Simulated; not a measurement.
Input (PBE0/def2-TZVPD):

Input:
```yaml
crystal:
  periodic: [false, false, false]
  atoms:
    - {symbol: Hg, position_ang: [0.00000000, 0.00000000, 0.00000000]}
    - {symbol: I, position_ang: [-0.00000000, -0.00000000, -2.61159500]}
    - {symbol: I, position_ang: [0.00000000, 0.00000000, 2.61159500]}
basis:
  gaussian:
    orbitals: def2-TZVPD
hamiltonian:
  xc: {name: PBE0}
total_charge: -1
magnetization: {spin_polarized: true, initial_magnetization: 1}
```

Output:

```
WARN dft: RAYON_NUM_THREADS=1 ignored (pool sized by the plan → 1); use --threads N
Functional definition: PBE0
integrals: 0.10 GiB planned
1369 factors; their error is unknown
mean field: 1.20 GiB planned
mean field evaluation 1: about -20381.7131 eV, gradient 1.5e1 eV
mean field evaluation 2: about -20380.7239 eV, gradient 2.3e1 eV
mean field evaluation 4: about -20382.7730 eV, gradient 4.7e-1 eV
mean field evaluation 8: about -20383.2774 eV, gradient 6.3e-1 eV
mean field evaluation 16: about -20383.2781 eV, gradient 1.7e-5 eV
mean field -20383.27807394 eV, -749.0716529351 hartree, gradient 1.3e-5 eV, S^2 0.752975; 0 other end points of the search recorded, 0 dependent functions left out
reference -20383.27811872 eV, -749.0716545809 hartree; 36, 35 occupied and 128, 129 virtual orbitals, 1369 factors
Total energy: -20383.27811872 eV, -749.0716545809 hartree
```
